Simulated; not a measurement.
Species: Bk41+. Configuration: [Kr] 4d10 4f10 (the NIST ground configuration). Method: scalar-relativistic Kohn-Sham, LDA (Slater exchange, VWN5 correlation), spin-polarised, spherical densities, finite nucleus; open shells are filled with parallel spins first (spin-orbit coupling, left out, can overturn this in heavy ions); Fermi nuclear charge, rms radius 5.82 fm (estimated from 0.836 A^(1/3) + 0.57 fm); computed with a radial shooting solver on a logarithmic mesh with Libxc functionals.

Normalised radial functions P(r) = r R(r), r in bohr:

r,4d up,4f down,5s down
0.001637,0.0003,0.0000,0.2798
0.00186,0.0004,0.0000,0.2974
0.002114,0.0006,0.0000,0.3147
0.002403,0.0008,0.0000,0.3313
0.002731,0.0011,0.0000,0.3465
0.003104,0.0016,0.0000,0.3598
0.003528,0.0022,0.0000,0.3703
0.003977,0.0030,0.0000,0.3768
0.004521,0.0042,0.0000,0.3791
0.005138,0.0059,0.0001,0.3755
0.005839,0.0082,0.0001,0.3646
0.006637,0.0114,0.0001,0.3450
0.007543,0.0158,0.0002,0.3153
0.008573,0.0219,0.0003,0.2741
0.009744,0.0302,0.0005,0.2203
0.01107,0.0414,0.0008,0.1533
0.01259,0.0566,0.0013,0.0732
0.01431,0.0770,0.0021,-0.0190
0.01626,0.1040,0.0033,-0.1207
0.01848,0.1395,0.0051,-0.2278
0.021,0.1854,0.0079,-0.3340
0.02387,0.2439,0.0122,-0.4309
0.02713,0.3172,0.0187,-0.5081
0.03083,0.4070,0.0284,-0.5537
0.03505,0.5141,0.0428,-0.5554
0.03983,0.6378,0.0636,-0.5025
0.04527,0.7747,0.0935,-0.3883
0.05145,0.9180,0.1356,-0.2131
0.05848,1.0564,0.1936,0.0123
0.06646,1.1736,0.2719,0.2650
0.07554,1.2484,0.3748,0.5090
0.08585,1.2562,0.5059,0.6985
0.09758,1.1721,0.6676,0.7848
0.1109,0.9758,0.8588,0.7278
0.126,0.6578,1.0746,0.5096
0.1433,0.2259,1.3042,0.1480
0.1628,-0.2903,1.5305,-0.2967
0.1851,-0.8388,1.7312,-0.7258
0.2103,-1.3509,1.8808,-1.0220
0.2371,-1.7332,1.9534,-1.0854
0.2695,-1.9793,1.9417,-0.8705
0.3063,-2.0271,1.8317,-0.3822
0.3482,-1.8826,1.6315,0.2798
0.3957,-1.5892,1.3633,0.9562
0.4497,-1.2156,1.0599,1.4768
0.5111,-0.8366,0.7589,1.7192
0.5809,-0.5126,0.4943,1.6532
0.6603,-0.2760,0.2889,1.3492
0.7504,-0.1285,0.1490,0.9396
0.8529,-0.0508,0.0667,0.5557
0.9694,-0.0167,0.0253,0.2761
1.102,-0.0045,0.0080,0.1134
1.252,-0.0009,0.0020,0.0377
1.423,-0.0002,0.0004,0.0099
1.617,0.0000,0.0001,0.0020

4d up: eigenvalue -2320.2 eV, 1 radial node at r = 0.152 bohr, <r> = 0.313 bohr, 90 % of the charge inside 0.459 bohr. 4f down: eigenvalue -1921.8 eV, 0 radial nodes, <r> = 0.296 bohr, 90 % of the charge inside 0.446 bohr. 5s down (empty): eigenvalue -1629.8 eV, 4 radial nodes at r = 0.0140, 0.0581, 0.150, 0.331 bohr, <r> = 0.527 bohr, 90 % of the charge inside 0.732 bohr.

Timing: the calculation behind this took 0.22 s (wall time) on one thread (processor not recorded).
